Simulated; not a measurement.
Gas-phase electronic energies from the program, PBE0-D4/def2-TZVP geometries. CBS: MP2 limit from def2 TZ/QZ plus the TZ coupled-cluster correction, frozen cores. This one scheme is used for every species. Each species was taken in one conformer, which may not be the lowest.

`CC(=O)CC(=O)C(F)(F)F` + `O=Cc1ccccc1` → `O=C(CC(=O)C(F)(F)F)c1ccccc1` + acetaldehyde  (formal exchange of groups at a C–C bond)

`CC(=O)CC(=O)C(F)(F)F`:

```xyz
15

C    -2.362    0.036    0.330
C    -1.040    0.537   -0.169
O    -0.909    1.132   -1.204
C     0.156    0.252    0.739
C     1.454    0.511    0.030
O     2.075    1.527    0.096
C     2.000   -0.673   -0.805
F     1.020   -1.295   -1.467
F     2.922   -0.293   -1.665
F     2.543   -1.566    0.039
H    -2.376   -1.057    0.266
H    -3.167    0.442   -0.278
H    -2.509    0.297    1.381
H     0.093    0.926    1.598
H     0.100   -0.776    1.109
```

`O=Cc1ccccc1`:

Z-matrix (Å, degrees):
```
C
C 1 1.473
O 1 1.204 2 124.9
H 1 1.112 2 114.4 3 180.0
C 2 1.394 1 120.6 3 0.0
C 2 1.391 1 119.4 3 -180.0
C 5 1.382 2 119.8 1 180.0
H 5 1.084 2 118.6 1 0.0
C 6 1.385 2 120.2 1 180.0
H 6 1.086 2 119.4 1 -0.0
C 7 1.391 5 120.0 2 0.0
H 7 1.084 5 120.1 2 180.0
H 9 1.084 6 120.3 2 -180.0
H 11 1.084 7 119.8 5 180.0
```

`O=C(CC(=O)C(F)(F)F)c1ccccc1`:

```xyz
22

O    -0.516    1.365   -1.367
C     0.001    0.707   -0.496
C     1.520    0.595   -0.423
C     2.149    1.323   -1.577
O     2.547    2.447   -1.531
C     2.329    0.501   -2.876
F     3.428   -0.259   -2.733
F     1.301   -0.323   -3.090
F     2.486    1.271   -3.934
C    -0.797   -0.001    0.534
C    -0.212   -0.731    1.566
C    -1.005   -1.369    2.505
C    -2.386   -1.284    2.418
C    -2.977   -0.558    1.390
C    -2.187    0.081    0.454
H     1.812   -0.459   -0.417
H     1.871    1.057    0.503
H     0.866   -0.804    1.647
H    -0.544   -1.934    3.307
H    -3.006   -1.785    3.152
H    -4.056   -0.493    1.323
H    -2.623    0.654   -0.355
```

`CC=O`:

Z-matrix (Å, degrees):
```
C
C 1 1.494
H 1 1.089 2 111.0
H 1 1.095 2 109.4 3 121.8
H 1 1.095 2 109.4 3 -121.8
O 2 1.200 1 124.8 3 -0.1
H 2 1.113 1 115.0 3 179.9
```

```tsv
species	CCSD(T)/CBS(def2) energy (Eh)
`CC(=O)CC(=O)C(F)(F)F`	-642.97855
`O=Cc1ccccc1`	-345.14139
`O=C(CC(=O)C(F)(F)F)c1ccccc1`	-834.45014
`CC=O`	-153.66816
```

**Question.** Work out ΔE.

**Answer.** ΔE = (-834.45014) + (-153.66816) − (-642.97855) − (-345.14139) = 0.00164 Eh = +4.3 kJ/mol.

Largest T1 diagnostic among the species: 0.014.

In def2-TZVPP, CCSD(T) changes the Hartree–Fock value by −6.7 kJ/mol (the triples alone add −1.2 kJ/mol) and MP2 changes it by −7.3 kJ/mol. The D4 term adds −3.8 kJ/mol with B3LYP and −2.6 kJ/mol with PBE0; it sums over pairs of atoms, weighted by their polarisabilities, and B3LYP, whose exchange is more repulsive, gets the larger term. Leaving LDA and LC-ωPBE aside and taking each functional with its dispersion term where it has one, the values, not all of them listed here, spread over 2.2 kJ/mol, from ωB97M-V to B2PLYP. LDA lies −3.8 kJ/mol from PBE without D4.

B3LYP here is the variant with VWN-RPA as its local correlation; programs differ in this.

Wall-clock times of runs on species here (7 to 22 atoms): PBE0-D4/def2-TZVPP single point (4 runs), 0.75 to 17 s each on 2 to 11 threads, plus one NVIDIA H100 GPU for 3 of the runs; LC-wPBE/def2-TZVPP single point (4 runs), 0.8 to 13 s each on 2 to 11 threads, plus one NVIDIA H100 GPU for 3 of the runs; B97M-V/def2-TZVPP single point (4 runs), 2.5 to 14 s each on 2 to 11 threads, plus one NVIDIA H100 GPU for 3 of the runs; CCSD(T)/def2-TZVPP single point (4 runs), 8.5 to 80 s each on 2 to 11 threads, plus one NVIDIA H100 GPU for 3 of the runs; PBE0-D4/def2-TZVP relaxation (4 runs), 12 to 40 s each on 2 to 11 threads, plus one NVIDIA H100 GPU for 3 of the runs; PBE0-D4/def2-TZVP vibrational analysis (2 runs), 21 s to 2.7 min each on 2 to 4 threads, plus one NVIDIA H100 GPU for one of the runs. They ran on AMD EPYC 7R13 or Arm Neoverse V1. The hosts and some GPUs were shared, and the program was a development build.
